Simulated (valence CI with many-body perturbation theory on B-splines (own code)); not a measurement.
## E1 line list for Mt²⁶⁺

Calculated by relativistic CI+MBPT: five valence electrons over a frozen Dirac-Fock core [Xe] 4f14 5d10, a basis of 7 s, 7 p, 7 d, 7 f, 4 g, 2 h functions for each j, with the one-electron correlation potential Σ1, the two-electron term Σ2, the three-electron term Σ3, Breit, model QED; selected CI, second order for the rest (own B-spline code, finite nucleus).

The last digits are not significant, and no measured levels were compared; by estimate large intervals hold to a few tenths of a per cent, small ones and those within an open d or f shell to about a per cent. Core correlation moves these levels by up to 28000 cm⁻¹, and in measured spectra 5 to 20 % of such shifts remained as error; rates that hang on mixing are uncertain with them. Among the levels kept, up to 400 cm⁻¹ of a level comes from second order outside the variational space, and about a tenth of that is noise between levels of different J, which matters for small intervals. The start configuration was taken from a lighter ion of the sequence.

Lines 51 to 100 of 155 in falling wavelength, among levels below 112150 cm⁻¹, chosen from the strongest by gf and those to the six lowest levels. Wavelengths and rates use the calculated energies. Electric multipoles are in the length gauge, E1 and E2 with the static RPA response of the core. Weak lines are less certain than strong ones. Lines between different terms over intervals too small for the method are left out, as are lines whose strength nearly cancels. The highest levels of a list are the least certain.

Levels are named by their leading jj configuration (3d3/2^4 stands for four electrons in 3d with j = 3/2), which in mixed levels can hold well under half, so a name can repeat and another be missing. Letters in brackets count levels of one name in rising energy.

```
λ vac (Å)                            Upper                           Lower   A (s⁻¹)  log gf  Branch %
     4736     (5f5/2^3 5f7/2 6s) J=3/2 [b]                 (5f5/2^5) J=5/2  1.84e+02   -5.61       0.8
     4704       (5f5/2^2 5f7/2 6s^2) J=1/2        (5f5/2^3 5f7/2 6s) J=1/2  7.42e+02   -5.31       4.5
     4682   (5f5/2^2 5f7/2 6s^2) J=3/2 [b]        (5f5/2^3 5f7/2 6s) J=1/2  1.58e+02   -5.68       0.5
     4677  (5f5/2^2 5f7/2 6s^2) J=11/2 [a]              (5f5/2^4 6s) J=9/2  4.69e+00   -6.73       0.1
     4653    (5f5/2^3 5f7/2 6s) J=13/2 [b]     (5f5/2^2 5f7/2 6s^2) J=13/2  7.96e+01   -5.44      10.7
     4460    (5f5/2^3 5f7/2 6s) J=11/2 [b]  (5f5/2^2 5f7/2 6s^2) J=9/2 [a]  1.94e+02   -5.16       7.6
     4432     (5f5/2^3 5f7/2 6s) J=3/2 [d]      (5f5/2^2 5f7/2 6s^2) J=1/2  1.77e+02   -5.68       4.1
     4387     (5f5/2^3 5f7/2 6s) J=7/2 [c]  (5f5/2^2 5f7/2 6s^2) J=5/2 [a]  1.47e+03   -4.47      29.3
     4330     (5f5/2^3 5f7/2 6s) J=9/2 [c]  (5f5/2^2 5f7/2 6s^2) J=7/2 [b]  2.16e+03   -4.22      32.2
     4320     (5f5/2^3 5f7/2 6s) J=3/2 [b]  (5f5/2^2 5f7/2 6s^2) J=3/2 [a]  1.46e+02   -5.79       0.7
     4221      (5f5/2 5f7/2^2 6s^2) J=13/2   (5f5/2^3 5f7/2 6s) J=11/2 [b]  8.95e+01   -5.48       1.4
     4174     (5f5/2^3 5f7/2 6s) J=9/2 [d]  (5f5/2^2 5f7/2 6s^2) J=7/2 [b]  4.19e+02   -4.96       6.9
     4167    (5f5/2^3 5f7/2 6s) J=15/2 [b]     (5f5/2^2 5f7/2 6s^2) J=13/2  7.40e+01   -5.51      26.2
     4151             (5f5/2^3 6s^2) J=5/2              (5f5/2^4 6s) J=7/2  1.85e+01   -6.54      85.6
     4099     (5f5/2^3 5f7/2 6s) J=5/2 [c]                 (5f5/2^5) J=5/2  2.39e+03   -4.44       5.0
     4098     (5f5/2^3 5f7/2 6s) J=5/2 [c]  (5f5/2^2 5f7/2 6s^2) J=7/2 [a]  2.03e+02   -5.51       0.4
     3907     (5f5/2^3 5f7/2 6s) J=5/2 [d]                 (5f5/2^5) J=5/2  2.38e+02   -5.48       0.4
     3792               (5f5/2^4 6s) J=9/2            (5f5/2^3 6s^2) J=9/2  2.82e+02   -5.22      76.6
     3787   (5f5/2^2 5f7/2 6s^2) J=9/2 [b]    (5f5/2^3 5f7/2 6s) J=7/2 [a]  3.42e+01   -6.13       0.7
     3784     (5f5/2^3 5f7/2 6s) J=5/2 [c]  (5f5/2^2 5f7/2 6s^2) J=3/2 [a]  2.07e+02   -5.57       0.4
     3729      (5f5/2 5f7/2^2 6s^2) J=13/2   (5f5/2^3 5f7/2 6s) J=15/2 [a]  5.69e+01   -5.78       0.9
     3698     (5f5/2^3 5f7/2 6s) J=5/2 [c]  (5f5/2^2 5f7/2 6s^2) J=5/2 [a]  4.05e+02   -5.30       0.9
     3626            (5f5/2^4 5f7/2) J=7/2    (5f5/2^3 5f7/2 6s) J=7/2 [b]  6.54e+02   -4.99       5.3
     3619     (5f5/2^3 5f7/2 6s) J=5/2 [d]  (5f5/2^2 5f7/2 6s^2) J=3/2 [a]  2.48e+02   -5.53       0.4
     3563            (5f5/2^4 5f7/2) J=7/2    (5f5/2^3 5f7/2 6s) J=9/2 [b]  2.20e+02   -5.47       1.8
     3551    (5f5/2^3 5f7/2 6s) J=11/2 [c]     (5f5/2^2 5f7/2 6s^2) J=13/2  3.98e+01   -6.04       0.5
     3540     (5f5/2^3 5f7/2 6s) J=5/2 [d]  (5f5/2^2 5f7/2 6s^2) J=5/2 [a]  1.53e+03   -4.76       2.7
     3525  (5f5/2^2 5f7/2 6s^2) J=11/2 [b]    (5f5/2^3 5f7/2 6s) J=9/2 [a]  5.53e+02   -4.91      18.9
     3461     (5f5/2^3 5f7/2 6s) J=3/2 [c]                 (5f5/2^5) J=5/2  2.28e+03   -4.79      13.2
     3366   (5f5/2^2 5f7/2 6s^2) J=7/2 [a]              (5f5/2^4 6s) J=5/2  2.73e+02   -5.43       1.9
     3365                  (5f5/2^5) J=5/2              (5f5/2^4 6s) J=5/2  2.31e+03   -4.63      34.1
     3312     (5f5/2^3 5f7/2 6s) J=7/2 [c]  (5f5/2^2 5f7/2 6s^2) J=9/2 [a]  3.23e+02   -5.37       6.4
     3233     (5f5/2^3 5f7/2 6s) J=3/2 [c]  (5f5/2^2 5f7/2 6s^2) J=3/2 [a]  1.06e+02   -6.18       0.6
     3182   (5f5/2^2 5f7/2 6s^2) J=5/2 [a]              (5f5/2^4 6s) J=3/2  2.24e+03   -4.69      55.5
     3165     (5f5/2^3 5f7/2 6s) J=9/2 [c]  (5f5/2^2 5f7/2 6s^2) J=7/2 [a]  7.93e+02   -4.92      11.8
     3149  (5f5/2^2 5f7/2 6s^2) J=11/2 [b]   (5f5/2^3 5f7/2 6s) J=11/2 [a]  3.31e+02   -5.23      11.3
     3121   (5f5/2^2 5f7/2 6s^2) J=3/2 [a]              (5f5/2^4 6s) J=3/2  3.97e+02   -5.63      19.9
     3081     (5f5/2^3 5f7/2 6s) J=9/2 [d]  (5f5/2^2 5f7/2 6s^2) J=7/2 [a]  3.43e+02   -5.31       5.7
     3075            (5f5/2^4 5f7/2) J=7/2    (5f5/2^3 5f7/2 6s) J=5/2 [a]  1.80e+03   -4.69      14.7
     3011     (5f5/2^3 5f7/2 6s) J=7/2 [a]            (5f5/2^3 6s^2) J=5/2  1.45e+01   -6.80       0.6
     2984      (5f5/2 5f7/2^2 6s^2) J=13/2   (5f5/2^3 5f7/2 6s) J=13/2 [a]  3.59e+02   -5.17       5.7
     2935                  (5f5/2^5) J=5/2              (5f5/2^4 6s) J=3/2  1.67e+03   -4.89      24.6
     2877   (5f5/2^2 5f7/2 6s^2) J=9/2 [b]    (5f5/2^3 5f7/2 6s) J=9/2 [a]  4.79e+02   -5.23      10.2
     2827   (5f5/2^2 5f7/2 6s^2) J=9/2 [a]              (5f5/2^4 6s) J=9/2  2.09e+03   -4.60      43.7
     2815     (5f5/2^3 5f7/2 6s) J=3/2 [a]            (5f5/2^3 6s^2) J=5/2  4.06e+02   -5.71       9.2
     2800    (5f5/2^3 5f7/2 6s) J=11/2 [c]  (5f5/2^2 5f7/2 6s^2) J=9/2 [a]  2.40e+03   -4.47      28.9
     2649            (5f5/2^4 5f7/2) J=7/2    (5f5/2^3 5f7/2 6s) J=7/2 [a]  7.87e+01   -6.18       0.6
     2617   (5f5/2^2 5f7/2 6s^2) J=7/2 [b]              (5f5/2^4 6s) J=5/2  5.56e+02   -5.34      12.2
     2601     (5f5/2^3 5f7/2 6s) J=5/2 [a]            (5f5/2^3 6s^2) J=5/2  4.86e+02   -5.53       8.2
     2510     (5f5/2^3 5f7/2 6s) J=3/2 [d]                 (5f5/2^5) J=5/2  2.91e+02   -5.96       6.7
```

Cost: the run behind this took 27 min of wall time on one thread of Arm Neoverse V1. The host was shared, so the time is rough.
